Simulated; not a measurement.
All numbers were calculated with an electronic-structure code.

A structure relaxed at PBE0-D4/def2-TZVP, charge 0, multiplicity 1:

| atom | x (Å) | y (Å) | z (Å) |
| --- | --- | --- | --- |
| C1 | 1.286 | -2.613 | -0.975 |
| Zn2 | 0.215 | -0.992 | -0.943 |
| C3 | -0.870 | 0.645 | -0.964 |
| C4 | -0.411 | 1.752 | -0.013 |
| Ge5 | -0.379 | 1.136 | 1.844 |
| H6 | 1.042 | -3.255 | -0.125 |
| H7 | 1.114 | -3.186 | -1.890 |
| H8 | 2.352 | -2.378 | -0.922 |
| H9 | -1.903 | 0.359 | -0.735 |
| H10 | -0.893 | 1.018 | -1.995 |
| H11 | -1.057 | 2.637 | -0.068 |
| H12 | 0.600 | 2.095 | -0.254 |
| H13 | 0.525 | -0.120 | 1.913 |
| H14 | 0.168 | 2.188 | 2.826 |
| H15 | -1.789 | 0.714 | 2.300 |

Q: Give its formula and SMILES.

A: C3H10GeZn, `[CH3][Zn][CH2][CH2][GeH3]`.

Q: Point group (tolerance 0.08 Å, 0.16 Å for H)?

A: C1.

Q: Summarise the bond lengths by kind.

A: 2 × C–Zn 1.943 to 1.963 Å; 7 × C–H 1.093 to 1.097 Å; 1 × C–C 1.530 Å; 1 × C–Ge 1.956 Å; 3 × Ge–H 1.540 to 1.549 Å.

Wall times of runs on this molecule (15 atoms): PBE0-D4/def2-TZVP relaxation, 27 s; PBE0-D4/def2-TZVP vibrational analysis, 3.3 min. They ran on one NVIDIA H100 GPU, with 2 threads of AMD EPYC 7R13. The hosts and some GPUs were shared with other jobs. The program was a development build.
